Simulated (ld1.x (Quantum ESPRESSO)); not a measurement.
## At TM: all-electron and pseudo phase curves

ld1.x (Quantum ESPRESSO) 7.5 input, shortened:

```
&input
   title='At', zed=85., rel=1, dft='PBESOL', iswitch=3,
   config='[Xe] 4f14 5d10 6s2 6p5'
 /
 &inputp
   pseudotype=2, tm=.true., lloc=0,
   nlcc=.false.
 /
4
6P  2  1   5.00   0.00  2.00  2.00  0.0
5D  3  2  10.00   0.00  1.10  1.10  0.0
4F  4  3  14.00   0.00  0.80  0.80  0.0
6S  1  0   2.00   0.00  1.30  1.30  0.0
 &test
   configts(1)='4f14 5d10 6s2 6p5'
 /
```

The phase is arctan(r·u′/u) with u = r·R(r), unwrapped; energies in Ry, scanned from -16 to 5 Ry. A pole is an energy at which the radial function vanishes at the test radius. The pseudo phase is shifted by a multiple of π to meet the all-electron one at the reference energy, and phase errors are pseudo minus all-electron; the curves can meet again beyond the range given. Levels narrower than the energy grid can be missing from the lists of poles. n/a: not evaluated, since a narrow level or a reset projector energy made the automatic matching unsafe.

Task: For each channel, where are the poles, and over which energies does the pseudopotential scatter like the atom?

Result:

```tsv
channel	radius (bohr)	reference energy (Ry)	poles, all-electron	poles, pseudo	unbroken range about the reference energy with phases within 0.05 rad	phase error 1 Ry above the reference energy (rad)
s	2.20	-1.43	0.71	-0.36, 1.48	n/a	n/a
p	2.20	-0.49	-8.55, 3.19	3.06	above -8.4	-0.004
d	2.20	-2.91	-2.69	-2.69	below 0.9	+0.002
f	2.20	-14.30	3.06	none	below -0.4	+0.000
```

A Bessel basis up to 400 Ry misses an occupied level by 0.71 Ry, so cutoffs and ghosts were not judged.

Phases in the d channel:

```json
{"E (Ry)": "-16.00", "all-electron": "1.455", "pseudo": "1.455"}
{"E (Ry)": "-15.04", "all-electron": "1.451", "pseudo": "1.451"}
{"E (Ry)": "-14.08", "all-electron": "1.447", "pseudo": "1.447"}
{"E (Ry)": "-13.12", "all-electron": "1.442", "pseudo": "1.442"}
{"E (Ry)": "-12.16", "all-electron": "1.437", "pseudo": "1.437"}
{"E (Ry)": "-11.20", "all-electron": "1.431", "pseudo": "1.431"}
{"E (Ry)": "-10.24", "all-electron": "1.424", "pseudo": "1.424"}
{"E (Ry)": "-9.28", "all-electron": "1.415", "pseudo": "1.415"}
{"E (Ry)": "-8.32", "all-electron": "1.405", "pseudo": "1.405"}
{"E (Ry)": "-7.36", "all-electron": "1.393", "pseudo": "1.393"}
{"E (Ry)": "-6.40", "all-electron": "1.376", "pseudo": "1.377"}
{"E (Ry)": "-5.44", "all-electron": "1.353", "pseudo": "1.353"}
{"E (Ry)": "-4.48", "all-electron": "1.310", "pseudo": "1.311"}
{"E (Ry)": "-3.52", "all-electron": "1.148", "pseudo": "1.150"}
{"E (Ry)": "-2.56", "all-electron": "-1.634", "pseudo": "-1.633"}
{"E (Ry)": "-1.60", "all-electron": "-1.789", "pseudo": "-1.786"}
{"E (Ry)": "-0.64", "all-electron": "-1.879", "pseudo": "-1.871"}
{"E (Ry)": "0.32", "all-electron": "-2.013", "pseudo": "-1.991"}
{"E (Ry)": "1.28", "all-electron": "-2.335", "pseudo": "-2.249"}
{"E (Ry)": "2.24", "all-electron": "-3.365", "pseudo": "-3.038"}
{"E (Ry)": "3.20", "all-electron": "-4.229", "pseudo": "-4.057"}
{"E (Ry)": "4.16", "all-electron": "-4.490", "pseudo": "-4.408"}
```

Cost: the calculation behind this took 3.8 s on one thread (processor not recorded).
